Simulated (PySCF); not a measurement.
Species: C3H11GeNO.
Geometry (PBE0-D3(BJ)/def2-SVP, Å), atoms numbered from 1 in this order:
```
atom  x, y, z in Å
C1    -1.8630   -1.9028   -0.1450
C2    -1.1600   -0.6225    0.2660
C3    -1.9071    0.6191   -0.1992
O4     0.1427   -0.6602   -0.2729
Ge5    1.4865    0.3024    0.4119
N6     3.0704   -0.4820   -0.0067
H7    -2.8809   -1.9517    0.2706
H8    -1.9283   -1.9584   -1.2428
H9    -1.2962   -2.7770    0.2066
H10   -1.1074   -0.5982    1.3765
H11   -2.9304    0.6465    0.2060
H12   -1.9647    0.6331   -1.2989
H13   -1.3927    1.5380    0.1241
H14    1.4984    1.7126   -0.2044
H15    1.2923    0.3096    1.9412
H16    3.3333   -0.4019   -0.9851
H17    3.1575   -1.4543    0.2757
```

Level of theory: PySCF, PBE0-D3(BJ)/def2-SVP geometry optimisation, gas phase.

Masses are those of the commonest isotopes; rigid-rotor values at the optimised geometry. The values belong to one conformer with, in the numbering `[CH3:1][CH:2]([CH3:3])[O:4][GeH2:5][NH2:6]`, C1–C2–O4–Ge5 -157°, C2–O4–Ge5–N6 156°, O4–Ge5–N6–H 72° and -55°.

Q: Give the principal moments of inertia and the rotational constants in GHz.

A: Ia = 94.50, Ib = 430.08, Ic = 491.60 u·Å²; 505379 MHz·u·Å²/I gives 5348, 1175 and 1028 MHz, that is A = 5.3480, B = 1.1751, C = 1.0280 GHz.

Q: What kind of rotor is it?

A: A near-prolate asymmetric top. Ray's parameter κ = (2B − A − C)/(A − C) = -0.932; −1 is the prolate and +1 the oblate limit.

Q: Is it planar, by Δ = Ic − Ia − Ib?

A: Not planar: Δ = Ic − Ia − Ib = -32.97 u·Å². For a rigid frame Δ = −2 Σ m c², so Σ m c² = 16.49 u·Å² lies off the ab plane: 10.38 from hydrogen and 6.11 from heavier atoms. The atom farthest from that plane is 1.63 Å away.

Q: Give the other two planar moments, Paa and Pbb, and the rms extents of the mass along the axes.

A: Paa = Σ m a² = (Ib + Ic − Ia)/2 = 413.59 and Pbb = Σ m b² = (Ia + Ic − Ib)/2 = 78.01 u·Å². With the mass M = 151.01 u, the rms extents √(P/M) along a, b and c are 1.65, 0.72, 0.33 Å.

Q: Which lines would a microwave search look for?

A: The dipole components are |μa| = 0.21 D, |μb| = 0.19 D, |μc| = 0.09 D. Intensities carry the squares of the components, which stand as 1.00 : 0.83 : 0.19 (a : b : c). Some lines, for components of 0.1 D or more:

```csv
type,branch,"J(Ka,Kc)",MHz,lower level (cm⁻¹)
a,Q,"2(1,1) ← 2(1,2)",441,0.355
a,Q,"3(1,2) ← 3(1,3)",882,0.568
a,R,"2(0,2) ← 1(0,1)",4402,0.073
a,R,"2(1,1) ← 1(1,0)",4553,0.218
b,Q,"4(1,3) ← 4(0,4)",5029,0.733
a,R,"3(0,3) ← 2(0,2)",6594,0.220
a,R,"3(2,2) ← 2(2,1)",6609,0.787
a,R,"4(3,2) ← 3(3,1)",8820,1.716
b,R,"3(1,3) ← 2(0,2)",10416,0.220
b,Q,"4(2,2) ← 4(1,3)",12068,0.901
b,Q,"3(2,1) ← 3(1,2)",12320,0.597
b,R,"3(2,1) ← 2(1,2)",19588,0.355
b,Q,"4(3,2) ← 4(2,3)",21245,1.301
b,R,"4(2,2) ← 3(1,3)",22049,0.568
b,R,"3(3,0) ← 2(2,1)",27844,0.787
b,Q,"4(4,0) ← 4(3,1)",29718,2.010
b,Q,"4(4,1) ← 4(3,2)",29718,2.010
b,R,"4(3,2) ← 3(2,1)",30035,1.008
b,R,"4(4,1) ← 3(3,0)",38538,1.716
b,R,"4(4,0) ← 3(3,1)",38538,1.716
```

Q: Estimate the classical rotational partition function at 25 K, 50 K and 500 K.

A: Point group C1, symmetry number σ = 1; q = (√π/σ)·√((kT/h)³/(ABC)), k/h = 20836.6 MHz/K: 8290 at 25 K, 23400 at 50 K, 742000 at 500 K.

No frequency check. These are rigid-rotor constants of the computed structure; measured ground-state constants (B0) also hold zero-point vibration. A rigid rotor knows nothing of inversion at nitrogen or internal rotation, which can split or shift real lines. Quadrupole hyperfine structure (14N) is left out.

On an Arm Neoverse V1 with one thread, on a shared host, this took 3.9 min. These figures are those of the optimisation.
